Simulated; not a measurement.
The numbers below are computed, except where a source is named.
N, configuration [He] 2s2 2p3.

Level of theory: scalar-relativistic Kohn-Sham, AM05, spin-unpolarised, spherical densities, finite nucleus; Fermi nuclear charge, rms radius 2.5582 fm (a radial shooting solver on a logarithmic mesh with Libxc functionals).

Energy parts (hartree):
total: -54.12591
kinetic: 53.92386
electron-nucleus: -127.64257
Hartree: 25.81165
exchange-correlation: -6.21885

Orbitals (lengths in bohr, moments of r in powers of bohr; <r^-3> diverges for s and p1/2; r(max) is where P^2 peaks):
orbital  occ.  eigenvalue (hartree)  r(max)    <r^4>  <r^-3>
1s          2             -14.03499  0.1489  0.01365       -
2s          2              -0.67598   1.017    9.052       -
2p          3              -0.25788  0.9757    22.42   3.105

The highest occupied level is 2p at -7.017 eV. The density falls to 0.001 e/bohr^3 at r = 3.47 bohr. The electron density at the nucleus is 209 e/bohr^3 (large components only). For comparison, the ionisation energy in NIST's Atomic Spectra Database is 14.534 eV (measured). In exact Kohn-Sham theory the highest level is minus the ionisation energy, but local and semilocal functionals leave it too shallow, through self-interaction and a potential that decays too fast; potentials with the right tail come closer. Summed over all electrons, <r^2> = 13.14 bohr^2, which gives a Langevin (diamagnetic) susceptibility term of -10.4 x 10^-6 cm^3/mol.

Beside tabulated values, note that spin-unpolarised runs miss the spin-polarisation part of the exchange energy of open shells.

The calculation behind this took 0.04 s of wall time on one thread (processor not recorded).
